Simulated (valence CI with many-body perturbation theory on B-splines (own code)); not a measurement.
**Pa LVIII: calculated level list**

Method: valence CI with perturbative core correlation (CI+MBPT): six valence electrons over a frozen Dirac-Fock core [Ar] 3d10, radial functions for each j: 9 s, 9 p, 8 d, 6 f, 3 g, 1 h, with the one-electron correlation potential Σ1 (screened to all orders), the two-electron term Σ2, the three-electron term Σ3, Breit, model QED; selected single and double excitations, second order for the rest, scaled by the run's own slope (own B-spline code, finite nucleus).

The last digits are not significant, and no measured levels were compared; by estimate large intervals hold to a few tenths of a per cent, small ones and those within an open d or f shell to about a per cent. Among the levels kept, up to 620 cm⁻¹ of a level comes from second order outside the variational space, and about a tenth of that is noise between levels of different J, which matters for small intervals.

Levels 1 to 44 of 44, with energies above the lowest level, (4s^2 4p1/2^2 4p3/2^2) J=2. "Leading %" is the weight of the configuration and term that name the level; weights of strongly mixed levels are sums over their largest components and can fall short, and the name can then belong to a minority configuration. In the jj column 3d3/2^4 stands for four electrons in 3d with j = 3/2.

```tsv
No.	Configuration	Term	J	E (× 10³ cm⁻¹)	Leading %	g	Second component	Leading jj
1	4s²4p⁴	³P	2	0.00	68	1.332	32 % 4s²4p⁴ ¹D	4s^2 4p1/2^2 4p3/2^2 (99 %)
2	4s²4p⁴	¹S	0	96.85	64		35 % 4s²4p⁴ ³P	4s^2 4p1/2^2 4p3/2^2 (99 %)
3	4s²4p³4d	³D°	2	1740.7	32	1.046	20 % 4s²4p³4d ³F°	4s^2 4p1/2^2 4p3/2 4d3/2 (99 %)
4	4s²4p³4d	³P°	0	1773.5	63		25 % 4s²4p³4d ⁵D°	4s^2 4p1/2^2 4p3/2 4d3/2 (99 %)
5	4s²4p³4d	³D°	1	1781.6	34	1.102	28 % 4s²4p³4d ³P°	4s^2 4p1/2^2 4p3/2 4d3/2 (99 %)
6	4s²4p³4d	³F°	3	1785.5	28	1.085	21 % 4s²4p³4d ³G°	4s^2 4p1/2^2 4p3/2 4d3/2 (98 %)
7	4s²4p³4d	³F°	4	2236.1	51	1.251	25 % 4s²4p³4d ⁵D°	4s^2 4p1/2^2 4p3/2 4d5/2 (99 %)
8	4s²4p³4d	³D°	2	2280.5	33	1.233	22 % 4s²4p³4d ³P°	4s^2 4p1/2^2 4p3/2 4d5/2 (98 %)
9	4s²4p⁴	³P	1	2305.5	99	1.494		4s^2 4p1/2 4p3/2^3 (99 %)
10	4s²4p⁴	¹D	2	2352.0	67	1.151	32 % 4s²4p⁴ ³P	4s^2 4p1/2 4p3/2^3 (99 %)
11	4s²4p³4d	³D°	3	2391.2	44	1.209	17 % 4s²4p³4d ¹F°	4s^2 4p1/2^2 4p3/2 4d5/2 (97 %)
12	4s²4p³4d	³D°	1	2434.7	34	1.058	29 % 4s²4p³4d ³P°	4s^2 4p1/2^2 4p3/2 4d5/2 (98 %)
13	4s²4p²4d²	³F	2	3515.9	40	0.766	22 % 4s²4p²4d² ⁵G	4s^2 4p1/2^2 4d3/2^2 (99 %)
14	4s4p⁵	³P°	2	3525.8	92	1.483		4s 4p1/2^2 4p3/2^3 (92 %)
15	4s²4p²4d²	³P	0	3616.9	58		26 % 4s²4p²4d² ⁵D	4s^2 4p1/2^2 4d3/2^2 (98 %)
16	4s4p⁵	¹P°	1	3662.0	53	1.176	33 % 4s4p⁵ ³P°	4s 4p1/2^2 4p3/2^3 (86 %)
17	4s²4p³4d	³F°	2	3996.4	44	1.031	29 % 4s²4p³4d ⁵D°	4s^2 4p1/2 4p3/2^2 4d3/2 (98 %)
18	4s²4p³4d	³D°	1	3997.6	43	1.008	43 % 4s²4p³4d ⁵D°	4s^2 4p1/2 4p3/2^2 4d3/2 (97 %)
19	4s²4p³4d	⁵D°	0	4004.6	54		24 % 4s²4p³4d ¹S°	4s^2 4p1/2 4p3/2^2 4d3/2 (98 %)
20	4s²4p³4d	³G°	3	4038.9	34	1.072	28 % 4s²4p³4d ³F°	4s^2 4p1/2 4p3/2^2 4d3/2 (98 %)
21	4s²4p²4d²	³F	3	4042.4	31	1.074	20 % 4s²4p²4d² ⁵G	4s^2 4p1/2^2 4d3/2 4d5/2 (93 %)
22	4s²4p²4d²	¹G	4	4071.6	20	1.042	18 % 4s²4p²4d² ³H	4s^2 4p1/2^2 4d3/2 4d5/2 (82 %)
23	4s²4p³4d	³G°	4	4079.1	50	1.046	37 % 4s²4p³4d ¹G°	4s^2 4p1/2 4p3/2^2 4d3/2 (99 %)
24	4s²4p²4d²	³P	2	4086.8	20	1.147	9 % 4s²4p²4d² ¹D	4s^2 4p1/2^2 4d3/2 4d5/2 (94 %)
25	4s²4p²4d²	³P	1	4114.7	37	1.510	32 % 4s²4p²4d² ⁵D	4s^2 4p1/2^2 4d3/2 4d5/2 (98 %)
26	4s²4p³4d	³F°	2	4141.9	67	0.804	22 % 4s²4p³4d ¹D°	4s^2 4p1/2 4p3/2^2 4d3/2 (98 %)
27	4s²4p³4d	³D°	3	4232.2	39	1.176	24 % 4s²4p³4d ¹F°	4s^2 4p1/2 4p3/2^2 4d3/2 (97 %)
28	4s²4p³4f	³F	3	4248.2	30	0.980	19 % 4s²4p³4f ³G	4s^2 4p1/2^2 4p3/2 4f5/2 (92 %)
29	4s²4p³4d	³P°	2	4248.4	34	1.253	29 % 4s²4p³4d ³D°	4s^2 4p1/2 4p3/2^2 4d3/2 (94 %)
30	4s²4p³4d	³P°	1	4265.2	37	1.532	36 % 4s²4p³4d ³S°	4s^2 4p1/2 4p3/2^2 4d3/2 (91 %)
31	4s²4p³4f	³F	2	4285.8	36	0.925	21 % 4s²4p³4f ⁵F	4s^2 4p1/2^2 4p3/2 4f5/2 (94 %)
32	4s²4p³4f	³D	1	4305.6	57	0.477	25 % 4s²4p³4f ⁵F	4s^2 4p1/2^2 4p3/2 4f5/2 (98 %)
33	4s²4p³4f	³G	4	4329.5	25	1.110	18 % 4s²4p³4f ⁵F	4s^2 4p1/2^2 4p3/2 4f5/2 (65 %)
34	4s²4p³4d	³D°	1	4341.3	45	0.853	35 % 4s²4p³4d ¹P°	4s^2 4p1/2 4p3/2^2 4d3/2 (94 %)
35	4s²4p³4f	³D	3	4427.3	32	1.155	24 % 4s²4p³4f ³F	4s^2 4p1/2^2 4p3/2 4f7/2 (97 %)
36	4s²4p³4f	³G	5	4427.3	50	1.199	24 % 4s²4p³4f ⁵F	4s^2 4p1/2^2 4p3/2 4f7/2 (99 %)
37	4s²4p³4f	³F	4	4430.9	29	1.145	19 % 4s²4p³4f ¹G	4s^2 4p1/2^2 4p3/2 4f7/2 (60 %)
38	4s²4p³4d	³D°	3	4475.2	53	1.311	25 % 4s²4p³4d ⁵D°	4s^2 4p1/2 4p3/2^2 4d5/2 (99 %)
39	4s²4p³4d	⁵D°	4	4476.8	53	1.301	21 % 4s²4p³4d ³G°	4s^2 4p1/2 4p3/2^2 4d5/2 (99 %)
40	4s²4p³4f	¹D	2	4501.2	23	1.078	23 % 4s²4p³4f ³D	4s^2 4p1/2^2 4p3/2 4f7/2 (86 %)
41	4s²4p³4d	³F°	4	4539.7	70	1.177	27 % 4s²4p³4d ¹G°	4s^2 4p1/2 4p3/2^2 4d5/2 (99 %)
42	4s²4p³4d	³G°	5	4556.6	99	1.192		4s^2 4p1/2 4p3/2^2 4d5/2 (99 %)
43	4s²4p³4d	³D°	1	4563.0	45	0.904	27 % 4s²4p³4d ¹P°	4s^2 4p1/2 4p3/2^2 4d5/2 (96 %)
44	4s²4p³4d	¹S°	0	4570.2	53		44 % 4s²4p³4d ³P°	4s^2 4p1/2 4p3/2^2 4d5/2 (97 %)
```

The ionisation energy to 4s²4p³ ²P°3/2 of the next ion comes out as 3639.2 eV (NIST: 3637 ± 6 eV (theoretical)). All 44 levels together are meant to be complete up to 4604.4 × 10³ cm⁻¹.

Time and hardware: the run behind this took 14 min of wall time on one thread of Intel Xeon at 2.3 GHz. The host was shared with other jobs.
